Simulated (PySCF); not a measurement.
Isomers of C4H15NOSi3.

All values: PBE0/pcSseg-1 (PySCF) at GFN2-xTB geometries, gas phase, one conformer each.

Problem. Rank by the lowest Hirshfeld charge on any atom, lowest value first.
A. `[CH3:1]/[C:2](=[CH:3]/[N:4]([SiH3:5])[SiH3:6])[CH2:7][O:8][SiH3:9]` with C1–C2–C7–O8 -71°, C2–C7–O8–Si9 -166°
B. `[SiH3:1][O:2][SiH2:3][SiH2:4][N:5]1[CH2:6][CH2:7][CH2:8][CH2:9]1` with Si1–O2–Si3–Si4 -64°, O2–Si3–Si4–N5 166°, Si3–Si4–N5–C6 26°, Si4–N5–C6–C7 -152°, N5–C6–C7–C8 -36°, C6–C7–C8–C9 16°, C7–C8–C9–N5 8°
C. `[CH2:1]=[CH:2][CH2:3][Si@@:4]([NH2:5])([CH2:6][SiH3:7])[O:8][SiH3:9]` with C1–C2–C3–Si4 102°, C2–C3–Si4–N5 60°, C3–Si4–N5–H 64° and -75°, C3–Si4–C6–Si7 63°, C3–Si4–O8–Si9 -32°
D. `[CH3:1][CH2:2][O:3][SiH2:4][N:5]([SiH3:6])[SiH:7]1[CH2:8][CH2:9]1` with C1–C2–O3–Si4 59°, C2–O3–Si4–N5 172°, O3–Si4–N5–Si6 -7°, Si4–N5–Si7–C8 119°
E. `[O:1]=[CH:2][CH2:3][CH2:4][C:5]([SiH3:6])([SiH3:7])[NH:8][SiH3:9]` with O1–C2–C3–C4 6°, C2–C3–C4–C5 -160°, C3–C4–C5–Si6 -54°, C4–C5–N8–Si9 41°

Solution. D (-0.345 e), C (-0.323 e), B (-0.307 e), A (-0.247 e), E (-0.231 e).

Problem. Rank by the highest Hirshfeld charge on any atom, lowest value first.
A. `[CH3:1][NH:2][Si@@H:3]1[CH2:4][SiH2:5][CH2:6][Si@@H:7]([OH:8])[CH2:9]1` with C1–N2–Si3–C4 179°, C6–Si7–O8–H -47°, N2–Si3–C4–Si5 -171°, Si3–C4–Si5–C6 55°, C4–Si5–C6–Si7 -55°, Si5–C6–Si7–O8 -62°
B. `[SiH3:1][O:2][SiH2:3][SiH2:4][N:5]1[CH2:6][CH2:7][CH2:8][CH2:9]1` with Si1–O2–Si3–Si4 -64°, O2–Si3–Si4–N5 166°, Si3–Si4–N5–C6 26°, Si4–N5–C6–C7 -152°, N5–C6–C7–C8 -36°, C6–C7–C8–C9 16°, C7–C8–C9–N5 8°
C. `[CH3:1][C:2](=[O:3])[C:4]([SiH3:5])([SiH3:6])[Si@H:7]([CH3:8])[NH2:9]` with C1–C2–C4–Si5 -64°, C2–C4–Si7–C8 -178°, C4–Si7–N9–H 164° and -63°
D. `[CH3:1][O:2][C@@H:3]1[SiH2:4][CH2:5][SiH2:6][CH2:7][Si@H:8]1[NH2:9]` with C1–O2–C3–Si4 -73°, C7–Si8–N9–H -60° and 165°, O2–C3–Si4–C5 -170°, C3–Si4–C5–Si6 57°, Si4–C5–Si6–C7 -57°, C5–Si6–C7–Si8 52°
E. `[O:1]=[CH:2][CH2:3][CH2:4][C:5]([SiH3:6])([SiH3:7])[NH:8][SiH3:9]` with O1–C2–C3–C4 6°, C2–C3–C4–C5 -160°, C3–C4–C5–Si6 -54°, C4–C5–N8–Si9 41°
F. `[CH2:1]=[CH:2][CH2:3][Si@@:4]([NH2:5])([CH2:6][SiH3:7])[O:8][SiH3:9]` with C1–C2–C3–Si4 102°, C2–C3–Si4–N5 60°, C3–Si4–N5–H 64° and -75°, C3–Si4–C6–Si7 63°, C3–Si4–O8–Si9 -32°

Solution. E (+0.341 e), C (+0.367 e), D (+0.379 e), B (+0.392 e), A (+0.411 e), F (+0.472 e).

Problem. Rank by dipole moment, highest first.
A. `[SiH3:1][O:2][SiH2:3][SiH2:4][N:5]1[CH2:6][CH2:7][CH2:8][CH2:9]1` with Si1–O2–Si3–Si4 -64°, O2–Si3–Si4–N5 166°, Si3–Si4–N5–C6 26°, Si4–N5–C6–C7 -152°, N5–C6–C7–C8 -36°, C6–C7–C8–C9 16°, C7–C8–C9–N5 8°
B. `[CH3:1][O:2][SiH2:3][N:4]([SiH3:5])[SiH2:6][CH:7]1[CH2:8][CH2:9]1` with C1–O2–Si3–N4 180°, O2–Si3–N4–Si5 176°, Si3–N4–Si6–C7 -173°, N4–Si6–C7–C8 -101°
C. `[O:1]=[CH:2][CH2:3][CH2:4][C:5]([SiH3:6])([SiH3:7])[NH:8][SiH3:9]` with O1–C2–C3–C4 6°, C2–C3–C4–C5 -160°, C3–C4–C5–Si6 -54°, C4–C5–N8–Si9 41°
D. `[CH3:1][NH:2][Si@@H:3]1[CH2:4][SiH2:5][CH2:6][Si@@H:7]([OH:8])[CH2:9]1` with C1–N2–Si3–C4 179°, C6–Si7–O8–H -47°, N2–Si3–C4–Si5 -171°, Si3–C4–Si5–C6 55°, C4–Si5–C6–Si7 -55°, Si5–C6–Si7–O8 -62°
E. `[CH3:1][C:2](=[O:3])[C:4]([SiH3:5])([SiH3:6])[Si@H:7]([CH3:8])[NH2:9]` with C1–C2–C4–Si5 -64°, C2–C4–Si7–C8 -178°, C4–Si7–N9–H 164° and -63°
F. `[CH3:1][CH2:2][O:3][SiH2:4][N:5]([SiH3:6])[SiH:7]1[CH2:8][CH2:9]1` with C1–C2–O3–Si4 59°, C2–O3–Si4–N5 172°, O3–Si4–N5–Si6 -7°, Si4–N5–Si7–C8 119°

Solution. C (2.53 D), F (1.86 D), A (1.43 D), E (1.12 D), B (0.90 D), D (0.61 D).

All values together:

| SMILES | μ (D) | HOMO (eV) | LUMO (eV) | lowest IAO charge (e) | highest IAO charge (e) | lowest Hirshfeld charge (e) | highest Hirshfeld charge (e) |
| --- | --- | --- | --- | --- | --- | --- | --- |
| [SiH3]O[SiH2][SiH2]N1CCCC1 | 1.43 | -6.28 | -0.63 | -0.893 (O) | +0.892 (Si) | -0.307 (O) | +0.392 (Si) |
| CC(=O)C([SiH3])([SiH3])[Si@H](C)N | 1.12 | -7.24 | -0.82 | -0.839 (N) | +1.038 (Si) | -0.313 (N) | +0.367 (Si) |
| C/C(=C/N([SiH3])[SiH3])CO[SiH3] | 0.87 | -6.31 | 0.02 | -0.746 (N) | +0.872 (Si) | -0.247 (N) | +0.376 (Si) |
| CO[SiH2]N([SiH3])[SiH2]C1CC1 | 0.90 | -7.23 | 0.29 | -1.050 (N) | +1.126 (Si) | -0.350 (N) | +0.413 (Si) |
| C=CC[Si@@](N)(C[SiH3])O[SiH3] | 1.60 | -6.81 | 0.32 | -0.881 (O) | +1.368 (Si) | -0.323 (N) | +0.472 (Si) |
| CN[SiH2][Si@@H](O[SiH3])C1CC1 | 1.18 | -6.72 | -0.57 | -0.888 (O) | +0.890 (Si) | -0.305 (O) | +0.390 (Si) |
| CO[C@@H]1[SiH2]C[SiH2]C[Si@H]1N | 1.43 | -6.78 | 0.50 | -0.850 (C) | +1.049 (Si) | -0.320 (N) | +0.379 (Si) |
| O=CCCC([SiH3])([SiH3])N[SiH3] | 2.53 | -6.52 | -0.61 | -0.674 (N) | +0.726 (Si) | -0.231 (N) | +0.341 (Si) |
| CC[C@@H]1C[SiH2]N[Si@@H]1O[SiH3] | 0.55 | -7.40 | 0.31 | -0.941 (N) | +1.190 (Si) | -0.333 (N) | +0.433 (Si) |
| C=C(C)[SiH2]N([SiH3])[SiH2]OC | 1.03 | -7.28 | -0.20 | -1.049 (N) | +1.123 (Si) | -0.349 (N) | +0.414 (Si) |
| CN[Si@@H]1C[SiH2]C[Si@@H](O)C1 | 0.61 | -6.47 | 0.71 | -0.865 (C) | +1.149 (Si) | -0.304 (O) | +0.411 (Si) |
| CCO[SiH2]N([SiH3])[SiH]1CC1 | 1.86 | -6.75 | 0.33 | -1.032 (N) | +1.114 (Si) | -0.345 (N) | +0.409 (Si) |

Conformers: `[SiH3:1][O:2][SiH2:3][SiH2:4][N:5]1[CH2:6][CH2:7][CH2:8][CH2:9]1` with Si1–O2–Si3–Si4 -64°, O2–Si3–Si4–N5 166°, Si3–Si4–N5–C6 26°, Si4–N5–C6–C7 -152°, N5–C6–C7–C8 -36°, C6–C7–C8–C9 16°, C7–C8–C9–N5 8°; `[CH3:1][C:2](=[O:3])[C:4]([SiH3:5])([SiH3:6])[Si@H:7]([CH3:8])[NH2:9]` with C1–C2–C4–Si5 -64°, C2–C4–Si7–C8 -178°, C4–Si7–N9–H 164° and -63°; `[CH3:1]/[C:2](=[CH:3]/[N:4]([SiH3:5])[SiH3:6])[CH2:7][O:8][SiH3:9]` with C1–C2–C7–O8 -71°, C2–C7–O8–Si9 -166°; `[CH3:1][O:2][SiH2:3][N:4]([SiH3:5])[SiH2:6][CH:7]1[CH2:8][CH2:9]1` with C1–O2–Si3–N4 180°, O2–Si3–N4–Si5 176°, Si3–N4–Si6–C7 -173°, N4–Si6–C7–C8 -101°; `[CH2:1]=[CH:2][CH2:3][Si@@:4]([NH2:5])([CH2:6][SiH3:7])[O:8][SiH3:9]` with C1–C2–C3–Si4 102°, C2–C3–Si4–N5 60°, C3–Si4–N5–H 64° and -75°, C3–Si4–C6–Si7 63°, C3–Si4–O8–Si9 -32°; `[CH3:1][NH:2][SiH2:3][Si@@H:4]([O:5][SiH3:6])[CH:7]1[CH2:8][CH2:9]1` with C1–N2–Si3–Si4 177°, N2–Si3–Si4–O5 180°, Si3–Si4–O5–Si6 5°, Si3–Si4–C7–C8 72°; `[CH3:1][O:2][C@@H:3]1[SiH2:4][CH2:5][SiH2:6][CH2:7][Si@H:8]1[NH2:9]` with C1–O2–C3–Si4 -73°, C7–Si8–N9–H -60° and 165°, O2–C3–Si4–C5 -170°, C3–Si4–C5–Si6 57°, Si4–C5–Si6–C7 -57°, C5–Si6–C7–Si8 52°; `[O:1]=[CH:2][CH2:3][CH2:4][C:5]([SiH3:6])([SiH3:7])[NH:8][SiH3:9]` with O1–C2–C3–C4 6°, C2–C3–C4–C5 -160°, C3–C4–C5–Si6 -54°, C4–C5–N8–Si9 41°; `[CH3:1][CH2:2][C@@H:3]1[CH2:4][SiH2:5][NH:6][Si@@H:7]1[O:8][SiH3:9]` with C1–C2–C3–C4 -175°, N6–Si7–O8–Si9 -46°, C2–C3–C4–Si5 -163°, C3–C4–Si5–N6 27°, C4–Si5–N6–Si7 -6°, Si5–N6–Si7–O8 106°; `[CH2:1]=[C:2]([CH3:3])[SiH2:4][N:5]([SiH3:6])[SiH2:7][O:8][CH3:9]` with C1–C2–Si4–N5 112°, C2–Si4–N5–Si6 -10°, Si4–N5–Si7–O8 7°, N5–Si7–O8–C9 180°; `[CH3:1][NH:2][Si@@H:3]1[CH2:4][SiH2:5][CH2:6][Si@@H:7]([OH:8])[CH2:9]1` with C1–N2–Si3–C4 179°, C6–Si7–O8–H -47°, N2–Si3–C4–Si5 -171°, Si3–C4–Si5–C6 55°, C4–Si5–C6–Si7 -55°, Si5–C6–Si7–O8 -62°; `[CH3:1][CH2:2][O:3][SiH2:4][N:5]([SiH3:6])[SiH:7]1[CH2:8][CH2:9]1` with C1–C2–O3–Si4 59°, C2–O3–Si4–N5 172°, O3–Si4–N5–Si6 -7°, Si4–N5–Si7–C8 119°.

Cost: 12 timed runs behind this (PBE0/pcSseg-1 NMR shielding; inputs of 24 atoms) took 95 s to 3.3 min of wall time each (median 2.5 min), on one thread of various Arm Neoverse and Intel Xeon processors. The hosts were shared with other jobs, which can slow a run.
